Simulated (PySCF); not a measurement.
Species: Zr(C5H4I)Cl3, C₅H₄Cl₃IZr (singlet state).
Cartesian coordinates in Å at the PBE0-D3(BJ)/def2-SVP level; atoms count from 1:
```xyz
14
C5H4Cl3IZr angstrom
Zr     0.085    0.033   -1.354
C      0.503   -0.964    0.892
I      1.556   -2.752    0.986
C     -0.905   -0.842    0.770
C     -1.205    0.540    0.721
C      0.010    1.263    0.817
C      1.072    0.334    0.924
H     -1.613   -1.665    0.708
H     -2.198    0.974    0.606
H      0.113    2.347    0.789
H      2.134    0.563    1.000
Cl     2.317    0.058   -2.099
Cl    -0.936    1.891   -2.365
Cl    -0.954   -1.824   -2.351
```

Method used: PySCF 2.14.0, density-fitted response routines, TDDFT B3LYP/def2-SVPD, vertical, gas phase, core orbitals frozen in the response, def2 core potentials past Kr. Spin–orbit coupling is left out.

Kohn–Sham orbitals with the atoms that hold most of them (Löwdin shares over 4%, at most four atoms; ? is withheld):

```tsv
orbital	ε (eV)	atoms
HOMO-3	-8.55	Cl13 27%, I3 21%, Cl12 15%, Cl14 14%
HOMO-2	-8.00	I3 21%, C7 14%, C4 14%, Cl14 12%
HOMO-1	-7.83	?
HOMO	?	I3 51%, C2 13%, C6 7%, C5 7%
LUMO	-2.45	Zr1 57%, Cl13 12%, Cl14 8%, C6 6%
LUMO+1	-2.42	Zr1 55%, Cl12 10%, Cl14 8%, C2 8%
LUMO+2	-2.12	Zr1 60%, I3 8%, Cl12 8%, Cl14 8%
```

Task: Give the leading atoms of the HOMO-1.

Result: I3 (bonded to C) 64%; C2 (bonded to 2 C, I and Zr) 8%; C7 (bonded to 2 C, Zr and H) 5%; C4 (bonded to 2 C, Zr and H) 5%. By element: iodine 64%, carbon 18% or more.

Task: What is the HOMO energy, and the HOMO–LUMO gap?

Result: ε(HOMO) = -7.24 eV; the gap is 4.79 eV (0.1761 hartree).

Task: How does S1 compare with the orbital gap of 4.79 eV?

Result: S1 is at 3.94 eV (f = 0.0013), 0.85 eV below the gap, made of HOMO→LUMO (96%). 

For S1 the Löwdin share of zirconium is at most 8% in HOMO and 57% in LUMO (ligand-to-metal charge transfer by this measure).

Next come S2 at 4.06 eV (f 0.072), HOMO→LUMO+1 (95%); S3 at 4.19 eV (f 0.0097), HOMO→LUMO+2 (97%); S4 at 4.48 eV (f 0.0031), HOMO-1→LUMO+1 (62%), HOMO-2→LUMO+1 (28%); S5 at 4.52 eV (f 0.018), HOMO-1→LUMO (45%), HOMO-2→LUMO (44%).

Löwdin shares depend on the basis, the more so with diffuse functions.

The TDDFT B3LYP/def2-SVPD run behind this (14 atoms in its input) took 13 min (wall time) on one thread of Arm Neoverse V1, with a peak memory of 1.5 GiB. The host was shared with other jobs, which can slow a run.
